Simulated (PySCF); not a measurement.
Geometry (Å), X unknown:
| atom | x | y | z |
| --- | --- | --- | --- |
| X1 | -0.24 | -0.24 | -0.05 |
| N2 | 1.92 | 0.37 | 0.80 |
| C3 | 2.36 | 1.49 | 0.39 |
| C4 | 1.44 | 2.39 | -0.35 |
| N5 | 0.35 | 1.92 | -0.80 |
| H6 | 2.63 | -0.20 | 1.28 |
| H7 | 3.39 | 1.84 | 0.56 |
| H8 | 1.75 | 3.44 | -0.48 |
| H9 | -0.23 | 2.61 | -1.27 |
| N10 | -2.27 | -0.38 | 0.82 |
| C11 | -3.06 | -1.26 | 0.85 |
| S12 | -4.11 | -2.50 | 0.85 |
| N13 | -0.35 | -2.28 | -0.87 |
| C14 | -1.21 | -3.09 | -0.87 |
| S15 | -2.42 | -4.18 | -0.83 |

Total charge 0, multiplicity 2, PBE0-D3(BJ)/def2-SVP geometry.

g tensor, PBE0, dyall-v2z on X and pcH-1 elsewhere, two-component X2C with screened spin–orbit coupling, gas phase (PySCF). g = 2.004, 2.036, 2.046.

**Question.** What is X, and roughly how large is its isotropic hyperfine coupling?

**Answer.** X is silver (Ag); A(iso) of 107Ag at X1 is 14 MHz. The species is `S=C=[N][Ag]1([N]=C=S)<-[NH]=CC=[NH]->1`, C$_{4}$H$_{4}$AgN$_{4}$S$_{2}$.

Timing: the PySCF run behind this (15 atoms in its input) needed 27 min of wall time on one thread of Arm Neoverse V2, with a peak memory of 2.7 GiB. The host was shared with other jobs.
